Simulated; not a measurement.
`COCBF` + `C[CH]([AlH2])[SiH2]F` → `C[CH]([AlH2])BF` + `COC[SiH2]F`  (redistribution)

Computed with an electronic-structure code on PBE0-D4/def2-TZVP structures; ΔE is electronic, products minus reactants. CCSD(T)/CBS is the MP2 limit (def2-TZVPP, def2-QZVPP) plus CCSD(T) − MP2 in def2-TZVPP, frozen cores. Functionals use def2-TZVPP. B3LYP here is the variant with VWN-RPA as its local correlation; programs differ in this. One conformer a species, not always the lowest. Close contacts that the SMILES don't draw, and that count in the energies: F···Al 2.07 Å in `C[CH]([AlH2])[SiH2]F`.

`COCBF`:

Z-matrix (Å, degrees):
```
C
O 1 1.400
H 1 1.090 2 107.7
H 1 1.100 2 111.4 3 119.4
H 1 1.100 2 112.0 3 -119.4
C 2 1.410 1 112.1 3 178.4
B 6 1.568 2 115.3 1 -74.3
H 6 1.100 2 106.8 1 166.9
H 6 1.105 2 111.3 1 53.1
F 7 1.325 6 118.1 2 179.7
H 7 1.199 6 124.5 2 -2.5
```

`C[CH]([AlH2])[SiH2]F`:

Cartesian coordinates in Å:
```
C 0.511 -1.478 -0.665
C -0.426 -0.461 -0.006
Al -0.587 1.327 -0.948
Si 0.149 0.382 1.505
F 0.116 1.964 0.887
H 1.514 -1.068 -0.807
H 0.149 -1.767 -1.656
H 0.615 -2.398 -0.083
H -1.429 -0.873 0.146
H -2.015 2.015 -1.021
H 0.589 1.701 -1.946
H -0.746 0.465 2.681
H 1.561 0.191 1.912
```

`C[CH]([AlH2])BF`:

```xyz
12

C     0.276   -0.305    1.424
C    -0.266   -0.352   -0.004
Al    1.128    0.050   -1.354
B    -1.445    0.536   -0.380
F    -1.743    1.613    0.357
H     0.377    0.728    1.764
H     1.257   -0.775    1.528
H    -0.401   -0.807    2.121
H    -0.474   -1.374   -0.365
H     0.843   -0.167   -2.898
H     2.560    0.483   -0.827
H    -2.113    0.370   -1.367
```

`COC[SiH2]F`:

Cartesian coordinates in Å:
```
C -1.489 -0.484 0.861
O -0.767 0.710 0.729
C 0.612 0.500 0.501
Si 1.058 0.160 -1.297
F 0.785 1.479 -2.162
H -1.427 -1.109 -0.039
H -1.131 -1.073 1.717
H -2.532 -0.214 1.028
H 1.006 -0.300 1.149
H 1.128 1.419 0.803
H 0.250 -0.931 -1.896
H 2.507 -0.157 -1.392
```

Problem. Is it downhill or uphill in electronic energy at CCSD(T)/CBS, and by how much? (Estimate.)

Solution. The calculation gave: Uphill: ΔE = +12.2 kJ/mol.

Problem. What do these levels give: PBE0-D4, B3LYP-D4, B2PLYP, PBE, B3LYP, MP2/def2-TZVPP, SCS-MP2/def2-TZVPP, CCSD/def2-TZVPP, CCSD(T)/def2-TZVPP, HF/CBS(def2), MP2/CBS(def2), CCSD/CBS(def2)? (Best estimate.)

Solution. The program gave: PBE0-D4 11.3, B3LYP-D4 7.7, B2PLYP 8.7, PBE 7.7, B3LYP 5.5, MP2/def2-TZVPP 12.1, SCS-MP2/def2-TZVPP 11.1, CCSD/def2-TZVPP 11.2, CCSD(T)/def2-TZVPP 12.1, HF/CBS(def2) 6.3, MP2/CBS(def2) 12.3, CCSD/CBS(def2) 11.4 kJ/mol.

Largest T1 diagnostic among the species: 0.012.

In def2-TZVPP, CCSD(T) changes the Hartree–Fock value by +6.1 kJ/mol (the triples alone add +0.8 kJ/mol) and MP2 changes it by +6.1 kJ/mol.

Wall times of runs on species here (11 to 13 atoms): PBE0-D4/def2-TZVPP single point (4 runs), 1.9 to 2.6 s each; B3LYP-D4/def2-TZVPP single point (4 runs), 3.1 to 3.7 s each; MP2/def2-QZVPP single point (4 runs), 17 to 24 s each; PBE0-D4/def2-TZVP relaxation (4 runs), 19 to 33 s each; CCSD(T)/def2-TZVPP single point (4 runs), 91 s to 2.5 min each; PBE0-D4/def2-TZVP vibrational analysis, 2.7 min. They ran on 4 threads of various AMD EPYC, Arm Neoverse and Intel Xeon processors (where recorded). Some hosts were shared, and the program was a development build.
